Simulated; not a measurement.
Results of a calculation; reference values are marked as such.
Dispersion coefficients C6 (hartree bohr^6) between ground-configuration atoms and ions, from the Casimir-Polder integral (3/pi) of alpha_A(iw) alpha_B(iw). Level of theory: scalar-relativistic Kohn-Sham, LDA (Slater exchange, VWN5 correlation), spin-polarised, spherical densities, finite nucleus; open shells are filled with parallel spins first (spin-orbit coupling, left out, can overturn this in heavy ions); Fermi nuclear charge, rms radius of each element as measured or else 0.836 A^(1/3) + 0.57 fm (a radial shooting solver on a logarithmic mesh with Libxc functionals). Response by self-consistent Sternheimer equations with the Hartree and adiabatic LDA kernel, the relativistic mass of each level held fixed and spin-orbit coupling left out. For heavy and open-shell atoms this level of theory can miss by tens of per cent.

| C6 | Rh | Xe+ | Sn3+ | Tc3+ | Si | Re | Nb | Au |
|---|---|---|---|---|---|---|---|---|
| Rh | 453.2 |  |  |  |  |  |  |  |
| Xe+ | 249.8 | 158.3 |  |  |  |  |  |  |
| Sn3+ | 115.5 | 73.60 | 34.99 |  |  |  |  |  |
| Tc3+ | 90.38 | 61.36 | 29.41 | 25.50 |  |  |  |  |
| Si | 391.6 | 214.0 | 97.50 | 75.10 | 342.8 |  |  |  |
| Re | 555.9 | 309.6 | 142.7 | 111.8 | 482.1 | 683.5 |  |  |
| Nb | 657.4 | 342.8 | 157.8 | 120.1 | 569.3 | 802.7 | 973.8 |  |
| Au | 372.9 | 220.1 | 102.3 | 82.70 | 320.9 | 459.8 | 526.7 | 317.3 |

Static polarisabilities (bohr^3): Rh ([Kr] 4d8 5s1) 51.31, Xe+ ([Kr] 4d10 5s2 5p5) 18.19, Sn3+ ([Kr] 4d10 5s1) 8.581, Tc3+ ([Kr] 4d4) 5.572, Si ([Ne] 3s2 3p2) 41.88, Re ([Xe] 4f14 5d5 6s2) 58.97, Nb ([Kr] 4d4 5s1) 88.00, Au ([Xe] 4f14 5d10 6s1) 34.24. The combination rule 2 Ca Cb / ((alpha_b/alpha_a) Ca + (alpha_a/alpha_b) Cb) gives 215.4 for Au-Xe+, against 220.1 from the integral.

Timing: 8 timed runs behind this needed 0.74 to 6 s of wall time each (median 2.4 s), on one thread (processor not recorded).
